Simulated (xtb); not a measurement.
Someone meant to run GFN2-xTB in xtb on C$_{2}$H$_{10}$BN, charge -1, doublet, at the geometry of the source list (a state made from the parent by changing its charge; the spin is typed, not shown lowest).

xtb was given this input:
```
$ xtb mol.xyz --gfn 2 --chrg -1 --uhf 1 --json

# file mol.xyz
14
B     1.25460000    0.28220000    0.81690000
H     1.84900000   -0.72330000    1.06550000
H     1.76290000    0.91750000   -0.05490000
H     1.03460000    0.93010000    1.79660000
C    -0.10710000   -1.14110000   -0.83750000
N    -0.21740000   -0.18940000    0.25800000
C    -1.03850000    0.95350000   -0.11320000
H    -1.08970000   -1.47870000   -1.18160000
H     0.41760000   -0.66330000   -1.66360000
H     0.47850000   -1.99910000   -0.51580000
H    -0.63880000   -0.65320000    1.05850000
H    -2.04080000    0.64840000   -0.42920000
H    -0.55050000    1.48220000   -0.93080000
H    -1.11440000    1.63410000    0.73130000
```

Output, abridged:

```
########################################################################
[ERROR] Program stopped due to fatal error
-2- reading geometry input 'mol.xyz' failed
-1- Error: Atom number missmatch in xyz file
 --> mol.xyz:1:1-2
  |
1 | 14
  | ^^ found 13 atoms in input
  |
########################################################################
```

Task: Diagnose this run.

Result: The XYZ file lacks its comment line. The program stops before any SCF cycle: `-1- Error: Atom number missmatch in xyz file`. Mend: add the second line.
```diff
 14
+
```
The mended run converges to -13.42715 Eh.
